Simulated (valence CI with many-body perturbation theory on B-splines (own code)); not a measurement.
Questions on Db54+

Calculated by relativistic CI+MBPT: five valence electrons over a frozen Dirac-Fock core [Kr] 4d10, a basis of 7 s, 7 p, 7 d, 7 f, 4 g, 2 h functions for each j, with the one-electron correlation potential Σ1 (screened to all orders), the two-electron term Σ2, the three-electron term Σ3, Breit, model QED; selected single and double excitations, second order for the rest, scaled by the run's own slope (own B-spline code, finite nucleus).

The last digits are not significant, and no measured levels were compared; by estimate large intervals hold to a few tenths of a per cent, small ones and those within an open d or f shell to about a per cent. Among the levels kept, up to 480 cm⁻¹ of a level comes from second order outside the variational space, and about a tenth of that is noise between levels of different J, which matters for small intervals. Only levels of the ground parity were solved; by the run's estimate the other parity begins above the list, which can be wrong where configurations are misplaced. The start configuration was taken from a lighter ion of the sequence.

Levels are named by their leading jj configuration (3d3/2^4 stands for four electrons in 3d with j = 3/2), which in mixed levels can hold well under half, so a name can repeat and another be missing.

Rates and lifetimes use the calculated energies. Strong lines usually hold to 10 to 20 %, long lifetimes can be off by a factor of two.

(1) What is the ground level?

(2) What is the ionisation energy?

(3) Name the longest-lived excited levels whose lifetime is computed, and their main decay.

(4) How well does LS coupling describe the low levels?

Answers

(1) (4f5/2^5) J=5/2, composition 34 % 4f5 4G° + 22 % 4f5 2F° + 15 % 4f5 6H°, g = 0.767.

(2) 3155.3 eV.

(3) (4f5/2^3 4f7/2^2) J=21/2 at 508050 cm⁻¹ lives 1500 s, mostly by M1 to (4f5/2^3 4f7/2^2) J=19/2; (4f5/2^4 4f7/2) J=11/2 at 271560 cm⁻¹ lives 30.1 ms, mostly by M1 to (4f5/2^4 4f7/2) J=9/2. The lifetime of (4f5/2^4 4f7/2) J=15/2 is too uncertain to give, and may be longer.

(4) Among the lowest 20 levels the leading LS term, summed over configurations, holds 29 % on average. For single configurations the figures are 29 % in LS and 94 % in jj coupling. Terms mix most in the J = 9/2 level at 318500 cm⁻¹, where the leading one holds 18 %.

Time and hardware: the calculation behind this took 8 min (wall time) on one thread of Intel Xeon at 2.3 GHz. The host was shared with other jobs.
